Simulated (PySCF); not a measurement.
# Quadrupole couplings in `CC#[N]->[In]([F])([F])[F]`, C$_{2}$H$_{3}$F$_{3}$InN

Bonds: In1-N2 2.307 Å, In1-F8 1.952 Å, In1-F9 1.952 Å, In1-F10 1.952 Å, N2-C3 1.151 Å, C3-C4 1.445 Å. C4 carries H5, H6, H7.

Level of theory for the field gradients with picture change: PBE0/pcSseg-1 (x2c-TZVPall-2c with s functions decontracted on In), 2c X2C, spin–orbit coupling included (SNSO), no solvent, Gaussian nuclear model, PBE0-D3(BJ)/def2-SVP geometry (PySCF integrals, density fitting).

Quadrupole moments (barn): 115In 0.77, 14N 0.02044.

**Question.** Give Vzz, the asymmetry η and eQq/h.

**Answer.** 
```csv
nucleus,atoms,Vzz (au),η,eQq/h (MHz)
115In,In1,2.869,0.03,519.0
14N,N2,-0.560,0.00,-2.69
```

**Question.** What do the heavy atoms' gradients become without picture change?

**Answer.** 
```
atoms  with picture change  without
  In1                2.869    3.180
```

Vzz in au. Without picture change the untransformed operator acts on decoupled orbitals, whose amplitude near the nucleus is too large.

Run time: the PySCF run behind this (10 atoms in its input) needed 3.1 min of wall time on one thread of Arm Neoverse V1, with a peak memory of 1.4 GiB. The host was shared, so the time is rough.
